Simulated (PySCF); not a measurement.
The geometry has D5d symmetry (within 0.05 Å) and had no frequency check at the DFT level, so a distortion to lower symmetry isn't ruled out.

Excitations are Tamm–Dancoff values on a coarser integration grid. The basis has no diffuse functions, so Rydberg states are missing or too high.

Cartesian coordinates (Å):
```xyz
24

C     -0.7249     1.1659     0.6563
B      0.5331     1.5450    -0.4166
B     -0.5331    -1.5450     0.4166
B      1.0195    -0.9044     0.9937
B     -1.0195     0.9044    -0.9937
B      0.8552     0.8446     1.1833
B     -0.4984    -0.2288     1.5950
C      0.7249    -1.1659    -0.6563
B     -0.8552    -0.8446    -1.1833
B      0.4984     0.2288    -1.5950
B      1.6570     0.1918    -0.2496
B     -1.6570    -0.1918     0.2496
H     -1.2442     2.0011     1.1264
H      0.8292     2.6820    -0.6403
H     -0.8292    -2.6820     0.6403
H      1.7660    -1.6114     1.6049
H     -1.7660     1.6114    -1.6049
H      1.3675     1.5113     2.0339
H     -0.8950    -0.2829     2.7222
H      1.2442    -2.0012    -1.1265
H     -1.3675    -1.5114    -2.0339
H      0.8950     0.2829    -2.7222
H      2.8317     0.2211    -0.4733
H     -2.8317    -0.2211     0.4733
```
Charge 0, spin multiplicity 1.

Q: Estimate the dipole moment, S1 excitation (TDA) and HOMO–LUMO gap that PBE0-D3(BJ)/def2-SVP in PySCF returns for this input.

A: 
- dipole moment: 0.00 D
- S1 excitation (TDA): 7.75 eV
- HOMO–LUMO gap: 9.05 eV
